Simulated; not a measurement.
Al(SeMe2)Et3 (C₈H₂₁AlSe): single points at one geometry.

```yaml
crystal:
  periodic: [false, false, false]
  atoms:
    - {symbol: Al, position_ang: [-0.080232, 0.090232, -0.591340]}
    - {symbol: Se, position_ang: [0.008816, -0.032041, 2.048445]}
    - {symbol: C, position_ang: [1.539677, 1.158270, 2.331876]}
    - {symbol: C, position_ang: [0.950663, -1.741841, 2.215667]}
    - {symbol: H, position_ang: [2.343916, 0.909855, 1.615429]}
    - {symbol: H, position_ang: [1.890998, 1.072687, 3.376689]}
    - {symbol: H, position_ang: [1.175789, 2.184846, 2.139497]}
    - {symbol: H, position_ang: [1.781090, -1.785558, 1.487035]}
    - {symbol: H, position_ang: [1.318502, -1.864760, 3.250985]}
    - {symbol: H, position_ang: [0.209958, -2.529082, 1.982137]}
    - {symbol: C, position_ang: [1.848436, -0.102357, -1.115047]}
    - {symbol: C, position_ang: [2.011946, -0.275444, -2.638127]}
    - {symbol: H, position_ang: [2.319076, -0.972546, -0.599966]}
    - {symbol: H, position_ang: [2.431038, 0.788437, -0.784058]}
    - {symbol: H, position_ang: [3.072262, -0.382448, -2.959228]}
    - {symbol: H, position_ang: [1.474920, -1.174833, -3.009838]}
    - {symbol: H, position_ang: [1.599032, 0.591822, -3.197896]}
    - {symbol: C, position_ang: [-0.863482, 1.925994, -0.769035]}
    - {symbol: C, position_ang: [-2.061455, 2.293160, 0.122580]}
    - {symbol: H, position_ang: [-1.154762, 2.040014, -1.840751]}
    - {symbol: H, position_ang: [-0.044685, 2.670686, -0.630361]}
    - {symbol: H, position_ang: [-2.453908, 3.317306, -0.066558]}
    - {symbol: H, position_ang: [-2.913545, 1.593698, -0.016272]}
    - {symbol: H, position_ang: [-1.806511, 2.252168, 1.206033]}
    - {symbol: C, position_ang: [-1.218878, -1.530189, -0.893054]}
    - {symbol: C, position_ang: [-2.565660, -1.607973, -0.156561]}
    - {symbol: H, position_ang: [-0.606465, -2.435349, -0.669090]}
    - {symbol: H, position_ang: [-1.396383, -1.592723, -1.993001]}
    - {symbol: H, position_ang: [-3.138472, -2.536281, -0.377391]}
    - {symbol: H, position_ang: [-2.444400, -1.570410, 0.949720]}
    - {symbol: H, position_ang: [-3.227311, -0.755332, -0.418528]}
basis:
  gaussian: {orbitals: def2-TZVP, initial_orbitals: start.molden}
hamiltonian: {xc: hf}
scf: {omitted_lower_state_checks: [starts]}
output: {orbitals: {seedname: orbitals}}
```

The file start.molden holds the orbitals of an earlier run on this structure, at another level or in another basis.

```sh
$ dft run in.yaml --threads 4 --pin off --events-out ev --progress --plain --max-ram 6963MiB
```

It prints (some lines left out):

```
Functional definition: HF
3594 factors; their error is unknown
mean field evaluation 1: about -80461.9331 eV, gradient 4.1e1 eV
mean field evaluation 2: about -80463.4963 eV, gradient 1.6e0 eV
mean field evaluation 4: about -80465.3277 eV, gradient 1.4e0 eV
mean field -80465.32958293 eV, -2957.0463208132 hartree, gradient 9.8e-6 eV, S^2 0.000000; 0 other end points of the search recorded, 0 dependent functions left out
reference -80465.32958293 eV, -2957.0463208132 hartree; 58, 58 occupied and 401, 401 virtual orbitals, 3594 factors
Total energy: -80465.32958293 eV, -2957.0463208132 hartree
Checks for a lower state left out: starts
```

It took 57 s on 4 threads of AMD EPYC on a shared host, peak host memory 2.9 GiB.

The first input with `gaussian: {orbitals: def2-SVP, initial_orbitals: start.molden}`, `hamiltonian: {xc: pbe0, dispersion: d4}` (abridged; 30 s):

```
Functional definition: PBE0
mean field -80548.39189174 eV, -2960.0988043603 hartree, gradient 2.5e-5 eV, S^2 0.000000
Total energy: -80549.14147744 eV, -2960.1263511270 hartree
Checks for a lower state left out: starts
```

First input, but with `hamiltonian: {xc: pbe0, dispersion: d4}` (abridged; 63 s):

```
Functional definition: PBE0
mean field -80567.81437858 eV, -2960.8125675868 hartree, gradient 1.6e-5 eV, S^2 0.000000
Total energy: -80568.56397588 eV, -2960.8401147796 hartree
Checks for a lower state left out: starts
```

First input, but with `gaussian: {orbitals: 6-31G}`, `hamiltonian: {xc: {name: B3LYP}, dispersion: d4}` (abridged; 16 s):

```
Functional definition: B3LYP
mean field evaluation 16: about -80575.2163 eV, gradient 1.2e-4 eV
mean field -80575.21625155 eV, -2961.0845814012 hartree, gradient 2.9e-5 eV, S^2 0.000000
Total energy: -80576.56249558 eV, -2961.1340549569 hartree
Checks for a lower state left out: starts
```

As the first input, with `hamiltonian: {xc: pbe, dispersion: d4}` (abridged; 32 s):

```
Functional definition: PBE
mean field -80563.32489575 eV, -2960.6475821358 hartree, gradient 1.4e-5 eV, S^2 0.000000
Total energy: -80564.18032518 eV, -2960.6790185877 hartree
Checks for a lower state left out: starts
```

Geometry: PBE-D4/def2-SVP.

The 6-31G sets use Cartesian d functions. B3LYP takes the VWN-RPA correlation.
